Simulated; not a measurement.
Coherent X-ray form factor from a spherical all-electron density. All-electron calculation, non-relativistic Kohn-Sham, PBE, spin-polarised, spherical densities, point nucleus. Program: a radial shooting solver on a logarithmic mesh with Libxc functionals.

sin(theta)/lambda (1/angstrom),f0 (electrons)
0.05,55.898
0.1,55.592
0.15,55.088
0.2,54.393
0.25,53.520
0.3,52.480
0.4,49.969
0.5,47.005
0.6,43.745
0.8,36.954
1,30.636
1.25,24.292
1.5,19.875
2,15.062

The species is in the configuration that NIST lists as its ground one. Which atom or ion scatters so?

Answer. The polonium ion Po28+, [Kr] 4d10 4f10. Extrapolating in s^2 from the first two rows gives f0(0) = 56.0, near the electron count 56; among species with that count, the fall with angle is slower the higher Z, and the table is that of Z = 84.

Run time: the calculation behind this took 0.16 s of wall time on one thread (processor not recorded).
